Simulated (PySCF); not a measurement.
H₂Zn, singlet, geometry from GFN2-xTB (such geometries of metal compounds can be far from the true shape).

Here is a job for PySCF.
```python
from pyscf import gto, scf, dft, tdscf

mol = gto.M(
    atom='''
Zn    0.000000    0.000000    0.000000
H    -0.000000   -0.000000   -1.499255
H     0.000000    0.000000    1.499255
''',
    basis='def2-svp',
    charge=0,
    spin=0,
    verbose=3,
)

mf = dft.RKS(mol)
mf.xc = 'wb97x'
mf.kernel()
td = mf.TDA()
td.nstates = 5
td.kernel()
td.analyze()
```

Q: What does this run give for the nuclear repulsion energy, HOMO-LUMO gap, number of basis functions, lowest excitation energy found, excitation energies found, HOMO energy?

A: 
| Property | Value |
|---|---|
| nuclear repulsion energy | 21.3541 Eh |
| HOMO-LUMO gap | 13.38 eV |
| number of basis functions | 41 |
| lowest excitation energy found | 7.45 eV |
| excitation energies found | 7.45, 7.45, 9.21, 10.09, 10.28 eV |
| HOMO energy | -10.24 eV |
